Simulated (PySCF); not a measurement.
Species: C₅H₈NO (doublet state).
Z-matrix (Å and degrees, GFN2-xTB geometry), rows numbered from 1:
```
C 
C   1  1.4939
N   2  1.2547  1  129.53
C   3  1.4272  2  125.10  1    -0.32
C   4  1.4786  3  116.83  2    78.82
C   5  1.4073  4  126.03  3   -10.18
O   6  1.2293  5  124.43  4  -176.89
H   1  1.0885  2  109.64  3   131.72
H   1  1.0897  2  108.87  3  -110.78
H   1  1.0867  2  112.32  3     9.29
H   2  1.0866  1  115.33  3   179.73
H   4  1.1047  3  111.26  2   -46.27
H   4  1.1008  3  106.23  2  -160.72
H   5  1.0805  4  116.26  3   167.88
H   6  1.1056  5  115.72  4     3.32
```

The hyperfine couplings belong to this conformer and change with its torsions.

Identity: `C/C=N\C[CH]C=O` [radical].

Computed, not measured: UKS B3LYP, pcH-1 on C H N O, non-relativistic, mean-field spin-orbit, GIAO in PySCF. Isolated species at its GFN2-xTB geometry (one conformer only). A GFN2-xTB geometry isn't a minimum of the functional, and hyperfine couplings can be far from their values at a DFT geometry. Stability of the SCF solution: not tested.

The Mulliken spin populations are largest on C5 (+0.76), O7 (+0.36), C6 (-0.12) and C4 (-0.06). The angles at C5 add up to 360.0°, so it is planar; its axial dipolar tensor and the negative coupling of its proton fit spin in a p orbital normal to that plane.

Task: How do the β-proton couplings of this frozen conformer go with θ, the angle between the C–H bond and the normal to the plane of the spin centre's three neighbours, both seen down the bond from centre to carbon?

Result: 
| β H | on | centre | θ (°) | cos²θ | a (G) |
| --- | --- | --- | --- | --- | --- |
| H12 | C4 | C5 | 25 | 0.82 | +45.29 |
| H13 | C4 | C5 | 41 | 0.57 | +35.28 |

Couplings in gauss use g_iso = 2.0055.

Time: 85 s of wall time (with the writing of density and orbital grids); peak memory 0.95 GiB. Hardware: Arm Neoverse N1, one thread, shared host with 64 logical CPUs at a one-minute load of 47.
